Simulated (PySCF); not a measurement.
One ligand changed at a time: L-Ag-X. All species are isolated molecules in the gas phase. One relaxed conformer stands for each flexible species; it need not be the lowest. Multiplicities are imposed; where one is given, others were not computed.

The charge on the central atom (Mulliken) from two functionals at the same geometries (r2SCAN-D4/def2-SVP), both in PySCF: PBE-D3(BJ)/def2-TZVP and B3LYP-D3(BJ)/def2-TZVP. B3LYP has the VWN-RPA correlation part, as in Gaussian. 

```
species                            PBE-D3(BJ)/def2-TZVP (e)
---------------------------------  ------------------------
L = CO, X = H                                         -0.06
L = CO, X = CN ([Ag(CO)(CN)])                          0.10
L = NH3, X = Cl ([Ag(NH3)(Cl)])                        0.24
L = NH3, X = OH ([Ag(NH3)(OH)])                        0.21
L = C2H4, X = OH ([Ag(C2H4)(OH)])                      0.26
L = C2H4, X = CN ([Ag(C2H4)(CN)])                      0.11
```

Question: What does B3LYP-D3(BJ)/def2-TZVP give for each?

Answer: 
- L = CO, X = H: -0.01
- L = CO, X = CN ([Ag(CO)(CN)]): 0.17
- L = NH3, X = Cl ([Ag(NH3)(Cl)]): 0.31
- L = NH3, X = OH ([Ag(NH3)(OH)]): 0.31
- L = C2H4, X = OH ([Ag(C2H4)(OH)]): 0.33
- L = C2H4, X = CN ([Ag(C2H4)(CN)]): 0.18
Over these rows, drawn at random from the members with no instability flagged (it was tested for open shells, ions and some series alone), PBE minus B3LYP-D3(BJ): mean -0.08 e, from -0.10 e to -0.05 e.
